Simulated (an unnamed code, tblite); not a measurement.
Forces on closo-1,6-C2B4 (C2H6B4) at its PBE-D4/def2-SVP geometry. Total charge 0; singlet.

The xTB rows come from tblite.

GFN1-xTB (tblite), largest force 1.47 eV/Å:

```xyz
12
positions Å, forces eV/Å
C     0.292   -0.576   -0.877    0.395   -0.777   -1.184
B     0.647   -0.748    0.707    0.661   -0.764    0.722
B    -0.976   -0.711    0.141   -0.996   -0.726    0.144
C    -0.292    0.576    0.877   -0.395    0.777    1.184
B     0.976    0.711   -0.141    0.997    0.726   -0.144
B    -0.647    0.748   -0.707   -0.661    0.764   -0.722
H     0.586   -1.155   -1.759   -0.152    0.298    0.455
H     1.286   -1.486    1.404   -0.411    0.476   -0.449
H    -1.939   -1.412    0.281    0.620    0.452   -0.090
H    -0.586    1.155    1.759    0.151   -0.299   -0.455
H     1.939    1.412   -0.281   -0.621   -0.452    0.090
H    -1.286    1.486   -1.404    0.412   -0.475    0.449
```

GFN2-xTB (tblite), largest force 0.85 eV/Å:

```
C 0.166 -0.326 -0.497
B 0.106 -0.123 0.116
B -0.160 -0.116 0.023
C -0.165 0.326 0.497
B 0.160 0.117 -0.023
B -0.107 0.122 -0.116
H -0.138 0.272 0.414
H -0.454 0.525 -0.496
H 0.685 0.499 -0.099
H 0.138 -0.272 -0.414
H -0.685 -0.499 0.099
H 0.455 -0.525 0.496
```

PBE0-D4/def2-TZVP (unnamed code), largest force 0.60 eV/Å:

```
C -0.027 0.054 0.082
B -0.035 0.040 -0.038
B 0.053 0.039 -0.008
C 0.028 -0.054 -0.082
B -0.052 -0.038 0.007
B 0.034 -0.041 0.038
H -0.160 0.314 0.479
H -0.260 0.301 -0.285
H 0.393 0.286 -0.057
H 0.160 -0.315 -0.479
H -0.393 -0.286 0.057
H 0.261 -0.301 0.284
```

Wall times with 12 atoms in the input: PBE0-D4/def2-TZVP single point in the unnamed code, 3 s on 4 threads, on Arm Neoverse V2. Each time covers all that its run computed. The hosts were shared, so the times are rough. The unnamed code was a development build.
